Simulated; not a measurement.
Reactions of `FC=C(Cl)BS`.

Gas-phase electronic energies from the program, PBE0-D4/def2-TZVP geometries. CCSD(T)/CBS adds triple-zeta CCSD(T) − MP2 to the extrapolated MP2 energy (def2 sets, frozen cores). This one scheme is used for every species. Double bonds are as drawn, so ΔE can hold a change between cis and trans. DFT in def2-TZVPP. B3LYP here is the variant with VWN-RPA as its local correlation; programs differ in this. One conformer a species, not always the lowest.

```csv
reaction,CCSD(T)/CBS(def2) (kJ/mol)
`F/C=C(\Cl)BS` + H–F → `FBS` + `F/C=C/Cl`,-78
`F/C=C(\Cl)BS` + `[CH3][AlH][Cl]` → `[CH3][Al]([Cl])[BH]S` + `F/C=C/Cl`,60
`F/C=C(\Cl)BS` + `O[SiH3]` → `[SiH3]OBS` + `F/C=C/Cl`,?
`F/C=C(\Cl)BS` + `O[SiH2]F` → `F[SiH2]OBS` + `F/C=C/Cl`,-69
```

(1) Fill in the missing values. (Best estimate.)

Largest T1 diagnostic: 0.014, for `F/C=C(\Cl)BS`.

Results:

(1) The program gave: `F/C=C(\Cl)BS` + `O[SiH3]` → `[SiH3]OBS` + `F/C=C/Cl`: -72.8 kJ/mol.

Wall times of runs on species here: PBE0-D4/def2-TZVP vibrational analysis (8 runs), 1.2 s to 4.2 min each. They ran on 2 to 4 threads of Arm Neoverse N1 (where recorded). Some shared hosts; development build.
